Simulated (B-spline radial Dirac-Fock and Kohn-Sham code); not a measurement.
# Magnetic form factor of the 6d shell of Cf

System: the Cf atom in the configuration [Rn] 5f9 6d1 7s2 (an excited configuration).

Method: Dirac-Fock densities. Computed with a radial B-spline solver. ⟨j_K⟩ is the integral of the 6d radial density with the spherical Bessel function j_K(4πsr), s = sin θ/λ.

```tsv
s (Å⁻¹)	⟨j0⟩	⟨j2⟩	⟨j4⟩
0	1.0000	0.0000	0.0000
0.05	0.8093	0.0721	0.0030
0.1	0.4476	0.1782	0.0273
0.15	0.1737	0.2094	0.0660
0.2	0.0329	0.1791	0.0940
0.25	-0.0200	0.1282	0.1028
0.3	-0.0291	0.0802	0.0969
0.35	-0.0208	0.0436	0.0827
0.4	-0.0085	0.0191	0.0657
0.45	0.0019	0.0047	0.0490
0.5	0.0088	-0.0024	0.0343
0.6	0.0129	-0.0042	0.0134
0.7	0.0096	0.0001	0.0027
0.8	0.0047	0.0041	-0.0011
0.9	0.0009	0.0061	-0.0010
1	-0.0011	0.0061	0.0005
1.1	-0.0015	0.0049	0.0021
1.2	-0.0010	0.0033	0.0032
1.4	0.0008	0.0007	0.0037
1.6	0.0019	-0.0004	0.0026
```

Radial moments of the shell: ⟨r²⟩ = 11.76, ⟨r⁴⟩ = 284.7, ⟨r⁶⟩ = 12620 in powers of bohr.
